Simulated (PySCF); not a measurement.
All of these have the formula CH9ClO2Si3. Method: PySCF 2.14.0, density-fitted response routines, TDDFT B3LYP/def2-SVPD, vertical, gas phase, core orbitals frozen in the response. Geometries: GFN2-xTB; one conformer of each isolated species. Triplets are in the Tamm–Dancoff approximation.

Problem. Rank by computed lowest singlet excitation energy, lowest first.
A. `CO[SiH2]O[SiH2][SiH2]Cl`
B. `C([SiH2]Cl)O[SiH2]O[SiH3]`
C. `[SiH3]CO[SiH2]O[SiH2]Cl`
D. `O[Si@@H]([SiH3])CO[SiH2]Cl`

Solution. A (5.97 eV), D (6.20 eV), B (6.57 eV), C (7.00 eV).

```json
{"SMILES": "CO[SiH2]O[SiH2][SiH2]Cl", "S1 (eV)": "5.97", "LUMO (eV)": "-0.84", "f (S1)": "0.016", "HOMO (eV)": "-7.80", "first f ≥ 0.01 (nm)": "208", "S1 mainly": "H→L (98%)"}
{"SMILES": "O[Si@@H]([SiH3])CO[SiH2]Cl", "S1 (eV)": "6.20", "LUMO (eV)": "-0.36", "f (S1)": "0.012", "HOMO (eV)": "-7.52", "first f ≥ 0.01 (nm)": "200", "S1 mainly": "H→L (97%)"}
{"SMILES": "[SiH3]O[SiH2]OC[SiH2]Cl", "S1 (eV)": "6.57", "LUMO (eV)": "-0.40", "f (S1)": "0.004", "HOMO (eV)": "-7.81", "first f ≥ 0.01 (nm)": "181", "S1 mainly": "H→L (65%)"}
{"SMILES": "[SiH3]CO[SiH2]O[SiH2]Cl", "S1 (eV)": "7.00", "LUMO (eV)": "-0.15", "f (S1)": "0.004", "HOMO (eV)": "-8.17", "first f ≥ 0.01 (nm)": "175", "S1 mainly": "H→L (72%)"}
```

H and L stand for HOMO and LUMO.

- `CO[SiH2]O[SiH2][SiH2]Cl`: Löwdin shares by element: HOMO silicon 40% or more, chlorine 31%, oxygen 13% or more (atoms not listed hold the other 17%); LUMO silicon 50% or more, chlorine 11%, hydrogen 7% or more (atoms not listed hold the other 32%).
- `O[Si@@H]([SiH3])CO[SiH2]Cl`: Löwdin shares by element: HOMO oxygen 35%, carbon 22%, silicon 16% or more (atoms not listed hold the other 27%); LUMO silicon 42% or more, chlorine 8%, oxygen 8% or more (atoms not listed hold the other 42%).
- `[SiH3]O[SiH2]OC[SiH2]Cl`: Löwdin shares by element: HOMO oxygen 34% or more, carbon 21%, chlorine 14%, silicon 13% or more (atoms not listed hold the other 17%); LUMO silicon 37% or more, hydrogen 17% or more (atoms not listed hold the other 46%).
- `[SiH3]CO[SiH2]O[SiH2]Cl`: Löwdin shares by element: HOMO oxygen 36% or more, carbon 16%, silicon 11% or more, hydrogen 9% or more (atoms not listed hold the other 29%); LUMO silicon 31% or more, carbon 13%, oxygen 8% or more (atoms not listed hold the other 48%).

Run times: 4 timed runs behind this (TDDFT B3LYP/def2-SVPD; inputs of 16 atoms) needed 57 s to 1.8 min of wall time each, on one thread of Arm Neoverse N1 or Intel Xeon Platinum 8259CL. The hosts were shared with other jobs, which can slow a run.
